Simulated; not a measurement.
`C=CS[Si](F)(F)F` + `O=C[SiH](O)O` → `O[SiH](O)[Si](F)(F)F` + `C=CSC=O`  (formal exchange of groups at the Si–S bond)

Gas-phase electronic energies from the program, PBE0-D4/def2-TZVP geometries. CCSD(T)/CBS is the MP2 limit (def2-TZVPP, def2-QZVPP) plus CCSD(T) − MP2 in def2-TZVPP, frozen cores. Functionals use def2-TZVPP. One conformer a species, not always the lowest.

```
 level  ΔE (kJ/mol)
r2SCAN         27.3
  PBE0         27.0
```

Question: What does CCSD(T)/CBS give? (Estimate.)

Answer: The calculation gave: +48.6 kJ/mol. The listed levels differ from it by -21.3, -21.6 kJ/mol.

Largest T1 diagnostic among the species: 0.016.

From PBE to PBE0 (25 % exact exchange), in def2-TZVPP and without D4, ΔE moves by +15.0 kJ/mol. In def2-TZVPP, CCSD(T) changes the Hartree–Fock value by −9.5 kJ/mol (the triples alone add −4.1 kJ/mol) and MP2 changes it by −8.9 kJ/mol.

CCSD(T)/CBS has its own doubt, a few kJ/mol and more with outer-core shells, so smaller differences from it don't rank the levels.

Wall-clock times of runs on species here: PBE0-D4/def2-TZVP vibrational analysis (2 runs), 2.1 to 3.2 min each. They ran on 2 threads of Arm Neoverse V1 or Arm Neoverse V2. Shared hosts; development build.
